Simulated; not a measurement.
Values are calculated unless marked as measured or tabulated.
Al4+, 9 electrons, occupied as [He] 2s2 2p5 (the NIST ground configuration).

Code: a radial shooting solver on a logarithmic mesh with Libxc functionals. Model: scalar-relativistic Kohn-Sham, PBEsol, spin-unpolarised, spherical densities, point nucleus.

Energy parts (eV):
part                      energy
total                  -6416.471
kinetic                 6429.450
electron-nucleus      -14738.365
Hartree                 2330.391
exchange-correlation    -437.948

Orbitals (lengths in bohr, moments of r in powers of bohr; r(90%) holds 90 % of the orbital's charge):
orbital  occ.  eigenvalue (eV)     <r>   <1/r>    <r^2>  r(90%)
1s          2        -1587.191  0.1203   12.62  0.01948   0.215
2s          2        -175.9087  0.6043   2.421   0.4345   0.948
2p          5        -138.4708  0.5661   2.316   0.4007   0.945
3s          0         -47.8590   1.805  0.7744    3.711    2.65

The highest occupied level is 2p at -138.47 eV. The density falls to 0.001 e/bohr^3 at r = 1.84 bohr. For comparison, the ionisation energy in NIST's Atomic Spectra Database is 153.83 eV (semi-empirical). In exact Kohn-Sham theory the highest level is minus the ionisation energy, but local and semilocal functionals leave it too shallow, through self-interaction and a potential that decays too fast; potentials with the right tail come closer.

Beside tabulated values, note that spin-unpolarised runs miss the spin-polarisation part of the exchange energy of open shells.

Cost: the calculation behind this took 0.05 s of wall time on one thread (processor not recorded).
